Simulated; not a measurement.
`O/[C]([AlH2])=C\Cl` + H₂ → `O/C=C\Cl` + `[AlH3]`  (hydrogenolysis of a C–Al bond)

Computed with an electronic-structure code on PBE0-D4/def2-TZVP structures; ΔE is electronic, products minus reactants. CBS: MP2 limit from def2 TZ/QZ plus the TZ coupled-cluster correction, frozen cores. This one scheme is used for every species. Double bonds are as drawn, so ΔE can hold a change between cis and trans. DFT in def2-TZVPP. B3LYP here is the variant with VWN-RPA as its local correlation; programs differ in this. Each species was taken in one conformer, which may not be the lowest.

CCSD(T)/CBS gives 0.00 eV.

**Question.** Another level gave +0.04 eV. Which?
A. B3LYP/def2-TZVPP
B. r2SCAN-D4/def2-TZVPP
C. HF/def2-TZVPP
D. B3LYP-D4/def2-TZVPP

**Answer.** B. r2SCAN-D4 0.04, B3LYP-D4 -0.01, B3LYP -0.10, HF/def2-TZVPP -0.33 eV.

Largest T1 diagnostic among the species: 0.013.

From PBE to PBE0 (25 % exact exchange), in def2-TZVPP and without D4, ΔE moves by −0.07 eV. The D4 term adds +0.09 eV with B3LYP and +0.05 eV with PBE0; it sums over pairs of atoms, weighted by their polarisabilities, and B3LYP, whose exchange is more repulsive, gets the larger term.

CCSD(T)/CBS has its own doubt, a few kJ/mol and more with outer-core shells, so smaller differences from it don't rank the levels.

Wall-clock times of runs on species here (2 to 9 atoms): PBE0-D4/def2-TZVPP single point (4 runs), 0.05 to 2.5 s each; CCSD(T)/def2-TZVPP single point (4 runs), 0.1 to 78 s each. They ran on 2 to 4 threads of Arm Neoverse V1 or Arm Neoverse V2 (where recorded). Some hosts were shared, and the program was a development build.
